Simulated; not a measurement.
The numbers below are computed, except where a source is named.
Rn76+, 10 electrons, occupied as [Ne].

Code: a radial shooting solver on a logarithmic mesh with Libxc functionals. Model: non-relativistic Kohn-Sham, LDA (Slater exchange, Perdew-Wang correlation), spin-unpolarised, spherical densities, point nucleus; relativity is left out, which matters for an element this heavy.

Energy parts (eV):
part                      energy
total                 -382129.95
kinetic                382098.00
electron-nucleus      -784176.43
Hartree                 23618.07
exchange-correlation    -3669.58

Orbitals (lengths in bohr, moments of r in powers of bohr):
| orbital | occ. | eigenvalue (eV) | <1/r> |
|---|---|---|---|
| 1s | 2 | -94443.73 | 85.45 |
| 2s | 2 | -21662.39 | 20.54 |
| 2p | 6 | -21252.03 | 20.52 |
| 3s | 0 | -9280.706 | 8.873 |
| 3p | 0 | -9139.095 | 8.835 |

The highest occupied level is 2p at -21252 eV. The electron density at the nucleus is 4.458e+05 e/bohr^3. For comparison, the ionisation energy in NIST's Atomic Spectra Database is 21770 eV (theoretical). In exact Kohn-Sham theory the highest level is minus the ionisation energy, but local and semilocal functionals leave it too shallow, through self-interaction and a potential that decays too fast; potentials with the right tail come closer. Virial ratio -V/T = 2.00008. The density falls to 0.001 e/bohr^3 at r = 0.29 bohr.

Cost: the run behind this needed 0.03 s (wall time) on one thread (processor not recorded).
